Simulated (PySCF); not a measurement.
19F chemical shifts

One averaged value for each set of equivalent atoms, one conformer, non-relativistic Hamiltonian, isolated molecule. σ from GIAO-PBE0/pcSseg-1; GFN2-xTB geometry; PySCF.

Shieldings were converted by a linear fit to measured shifts: 19F: δ = 146.13 − 0.903σ +14.6 on sp3 carbon (rms 6.0 ppm, 223 shifts, 7.0 ppm with the 5 outliers that the fit left out vs CFCl3, solution or neat liquid). Occasional misses reach two or three times the rms, and more in compound classes unlike the fitted ones.

Problem. Match the shifts -71.1, -106.9, -118.7, -261.9 ppm to `C=C[SiH2][Si@H](Cl)CF`, `FC(F)(F)CNC1CC1`, `F/C([SiH3])=C\C[SiH2]Cl`, `FC(F)[SiH2][Si]([SiH3])([SiH3])Cl`.

Solution. -71.1: FC(F)(F)CNC1CC1 (fluorine of a CF3 group); -106.9: F/C([SiH3])=C\C[SiH2]Cl (vinylic fluorine); -118.7: FC(F)[SiH2][Si]([SiH3])([SiH3])Cl (fluorine of a CF2 group); -261.9: C=C[SiH2][Si@H](Cl)CF (fluorine on an sp3 carbon).

Timing: 4 timed runs behind this (PBE0/pcSseg-1 NMR shielding; inputs of 15 to 17 atoms) took 24 to 51 s of wall time each, on one thread of various Arm Neoverse processors. The hosts were shared, so the times are rough.
